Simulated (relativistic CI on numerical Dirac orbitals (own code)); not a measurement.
# Rf LVI: q coefficients and field-shift factors

These numbers are calculated, not measured: Dirac-Coulomb-Breit CI, separate exchange-only KLI orbitals for each configuration, derivatives by finite differences, unscaled Slater integrals, QED left out (own radial code, finite nucleus).

Configuration list (outside the closed core [Ar] 3d10 4p6): 4s2.4d10.4f3, 4s2.4d10.4f2.5s, 4s2.4d10.4f2.5p, 4s2.4d10.4f.5s2, 4s.4d10.4f4, 4s2.4d10.4f.5s.5p, 4s2.4d10.4f2.5d, 4s2.4d9.4f2.5s2. Levels of other configurations are missing.

With x = (α/α₀)² − 1 an excitation energy changes as ω = ω₀ + qx; K = 2q/ω₀ is the relative enhancement. Terms are leading LS components, so labels can repeat. The field-shift factor is F = δν/δ⟨r²⟩ for the transition from the lowest level.

Lowest level 4s2.4d10.4f3 4I°_9/2.

```csv
Level,ω₀ (cm⁻¹),q (cm⁻¹),K,F (GHz/fm²)
4s2.4d10.4f3 2D°_3/2,78698,3764,0.0957,3.74
4s2.4d10.4f3 4G°_5/2,127848,9019,0.141,6.91
4s2.4d10.4f3 4I°_11/2,218696,221800,2.03,47.5
4s2.4d10.4f3 2G°_9/2,258447,218200,1.69,48.5
4s2.4d10.4f3 2K°_13/2,284508,225500,1.59,51.2
4s2.4d10.4f3 4F°_5/2,289489,224400,1.55,50.7
4s2.4d10.4f3 4S°_3/2,291823,225500,1.55,50.9
4s2.4d10.4f3 2G°_7/2,292208,222400,1.52,50.7
4s2.4d10.4f3 2L°_15/2,319792,221500,1.39,52.3
4s2.4d10.4f3 4G°_7/2,328779,230500,1.4,53.5
4s2.4d10.4f3 4D°_1/2,351174,223900,1.28,53.4
4s2.4d10.4f3 4D°_5/2,351445,221700,1.26,52.9
4s2.4d10.4f3 2I°_11/2,352295,221400,1.26,53.3
4s2.4d10.4f3 4D°_3/2,352416,222200,1.26,53.1
4s2.4d10.4f3 2H°_9/2,382447,237800,1.24,57.4
4s2.4d10.4f3 4I°_13/2,468044,434800,1.86,94.8
4s2.4d10.4f3 4D°_7/2,496174,279200,1.13,69.2
4s2.4d10.4f3 2H°_9/2,509110,441300,1.73,97.6
4s2.4d10.4f3 4I°_15/2,517252,442300,1.71,98.5
4s2.4d10.4f3 2H°_11/2,520214,439700,1.69,97.9
4s2.4d10.4f3 4F°_7/2,524926,429100,1.64,96.1
4s2.4d10.4f3 4S°_3/2,534079,445000,1.67,99
4s2.4d10.4f3 2D°_5/2,557063,446300,1.6,100
```

At this charge energies of transitions that change n are usually good to better than 1 %, and those within a shell (Δn = 0) to a few per cent.
